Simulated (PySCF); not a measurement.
Isomers of C5H4O2, mass 96.021 u with the commonest isotopes. Method used: PBE0-D3(BJ)/def2-SVP geometry optimisation, gas phase (PySCF 2.14.0). One conformer each, none proved a minimum here; rigid rotors.

Question: Order these by dipole moment, smallest first.
A. `[CH:1]#[C:2]/[CH:3]=[CH:4]/[C:5](=[O:6])[OH:7]` with C3–C4–C5–O6 0°, C4–C5–O7–H 180°
B. `[O:1]=[CH:2][c:3]1[cH:4][cH:5][cH:6][o:7]1` with O1–C2–C3–C4 0°
C. `[O:1]=[CH:2][c:3]1[cH:4][cH:5][o:6][cH:7]1` with O1–C2–C3–C4 180°

Answer: A (1.46 D), C (2.98 D), B (3.44 D).

Question: Order these by rotational constant C, largest first.
A. `[CH:1]#[C:2]/[CH:3]=[CH:4]/[C:5](=[O:6])[OH:7]` with C3–C4–C5–O6 0°, C4–C5–O7–H 180°
B. `[O:1]=[CH:2][c:3]1[cH:4][cH:5][cH:6][o:7]1` with O1–C2–C3–C4 0° (furfural)
C. `[O:1]=[CH:2][c:3]1[cH:4][cH:5][o:6][cH:7]1` with O1–C2–C3–C4 180°

Answer: B (1646 MHz), C (1606 MHz), A (1082 MHz).

Question: Order these by rotational constant B, largest first.
A. `[CH:1]#[C:2]/[CH:3]=[CH:4]/[C:5](=[O:6])[OH:7]` with C3–C4–C5–O6 0°, C4–C5–O7–H 180°
B. `[O:1]=[CH:2][c:3]1[cH:4][cH:5][o:6][cH:7]1` with O1–C2–C3–C4 180°
C. `[O:1]=[CH:2][c:3]1[cH:4][cH:5][cH:6][o:7]1` with O1–C2–C3–C4 0° (furfural)

Answer: C (2057 MHz), B (1997 MHz), A (1206 MHz).

```tsv
SMILES	point group	Ia (u·Å²)	Ib (u·Å²)	Ic (u·Å²)	κ	μa (D)	μb (D)	μc (D)
O=Cc1ccco1	Cs	61.31	245.63	306.94	-0.88	3.41	0.41	0.00
C#C/C=C/C(=O)O	Cs	48.19	419.09	467.28	-0.97	0.58	1.33	0.00
O=Cc1ccoc1	Cs	61.51	253.13	314.63	-0.88	2.59	1.48	0.00
```

Run times: 3 timed runs behind this (PBE0-D3(BJ)/def2-SVP geometry optimisation; inputs of 11 atoms) took 25 to 34 s of wall time each, on one thread (processor not recorded).
